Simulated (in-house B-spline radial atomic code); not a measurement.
Binding energies in U XVII (U16+)

NIST's tabulated ground configuration is [Xe] 4f14 5d8; each binding energy is the energy of the ion with one electron taken from that subshell, relaxed, less that of the parent. Method: Dirac-Hartree-Fock, average of configuration, Fermi nucleus of rms radius 5.8571 fm. Calculated with a B-spline radial code for spherical atoms. Energies include first-order Breit, QED and recoil terms.

```json
{"subshell": "1s", "X-ray name": "K", "binding energy (eV)": "115905", "-ε (eV)": "116737.8", "relaxation (eV)": "96.4"}
{"subshell": "2s", "X-ray name": "L1", "binding energy (eV)": "22075.4", "-ε (eV)": "22232.0", "relaxation (eV)": "54.7"}
{"subshell": "2p1/2", "X-ray name": "L2", "binding energy (eV)": "21260.3", "-ε (eV)": "21422.6", "relaxation (eV)": "60.5"}
{"subshell": "2p3/2", "X-ray name": "L3", "binding energy (eV)": "17478.2", "-ε (eV)": "17590.8", "relaxation (eV)": "54.5"}
{"subshell": "3s", "X-ray name": "M1", "binding energy (eV)": "5865.9", "-ε (eV)": "5915.5", "relaxation (eV)": "27.9"}
{"subshell": "3p1/2", "X-ray name": "M2", "binding energy (eV)": "5497.9", "-ε (eV)": "5548.3", "relaxation (eV)": "29.4"}
{"subshell": "3p3/2", "X-ray name": "M3", "binding energy (eV)": "4618.4", "-ε (eV)": "4656.0", "relaxation (eV)": "26.1"}
{"subshell": "4s", "X-ray name": "N1", "binding energy (eV)": "1752.3", "-ε (eV)": "1767.3", "relaxation (eV)": "9.6"}
{"subshell": "4p1/2", "X-ray name": "N2", "binding energy (eV)": "1586", "-ε (eV)": "1600.7", "relaxation (eV)": "9.7"}
{"subshell": "4p3/2", "X-ray name": "N3", "binding energy (eV)": "1353.9", "-ε (eV)": "1364.5", "relaxation (eV)": "8.1"}
{"subshell": "4f5/2", "X-ray name": "N6", "binding energy (eV)": "693.7", "-ε (eV)": "702.4", "relaxation (eV)": "8.7"}
{"subshell": "4f7/2", "X-ray name": "N7", "binding energy (eV)": "683", "-ε (eV)": "691.1", "relaxation (eV)": "8.5"}
{"subshell": "5s", "X-ray name": "O1", "binding energy (eV)": "615.8", "-ε (eV)": "618.8", "relaxation (eV)": "1.7"}
{"subshell": "5p1/2", "X-ray name": "O2", "binding energy (eV)": "547.2", "-ε (eV)": "550.0", "relaxation (eV)": "1.6"}
{"subshell": "5p3/2", "X-ray name": "O3", "binding energy (eV)": "489.3", "-ε (eV)": "491.0", "relaxation (eV)": "1.2"}
{"subshell": "5d", "X-ray name": "O4,5", "binding energy (eV)": "379.6", "-ε (eV)": "380.7", "relaxation (eV)": "1.0"}
```

Relaxation = -ε minus the binding energy without Breit, QED and recoil terms.

Task: What does it cost to remove both a 3p3/2 and a 4s electron?

Result: 6434.2 eV, which is 63.52 eV more than the two single binding energies together.

Task: What does it cost to remove both a 3s and a 4p3/2 electron?

Result: 7279.4 eV, which is 59.65 eV more than the two single binding energies together.

Task: What does it cost to remove both a 3p3/2 and a 4p1/2 electron?

Result: 6269 eV, which is 64.63 eV more than the two single binding energies together.

Cost: 26 timed runs behind this took 1 to 1.3 s of wall time each (median 1.1 s), on one thread (processor not recorded).
